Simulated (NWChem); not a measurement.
Molecule: Al₂Cl₄F₂; SMILES of its parts [F][Al]([Cl])[Cl].[Cl][Al]([Cl])[F]

```xyz
8

Al     0.0000     1.4050     0.0000
Al     0.0000    -1.4050     0.0000
F      0.0000     0.0000     1.1688
Cl     1.8367     2.3722     0.0000
Cl    -1.8367     2.3722     0.0000
F      0.0000     0.0000    -1.1688
Cl     1.8367    -2.3722     0.0000
Cl    -1.8367    -2.3722     0.0000
```
Atoms are numbered in this order, from 1.

Computed with NWChem. The geometry was optimised at PBE0/def2-SVP. GIAO values for the isolated, static molecule; σ is the absolute isotropic shielding, δ = σ(reference) − σ with the isolated reference molecule computed at the same levels (19F: trichlorofluoromethane).

```
level                                 σ Al1 (ppm)  δ F3 (ppm)  σ Cl4 (ppm)
------------------------------------  -----------  ----------  -----------
BHandHLYP/pcSseg-1                          484.0      -136.4        997.6
LDA (Slater exchange, VWN5)/pcSseg-1          ___         ___          ___
PBE0/pcSseg-1                               473.8      -148.8        980.5
```

Task: Complete the blanks.

Result: 
- LDA (Slater exchange, VWN5)/pcSseg-1, σ Al1 (ppm): 440.6
- LDA (Slater exchange, VWN5)/pcSseg-1, δ F3 (ppm): -158.0
- LDA (Slater exchange, VWN5)/pcSseg-1, σ Cl4 (ppm): 936.6
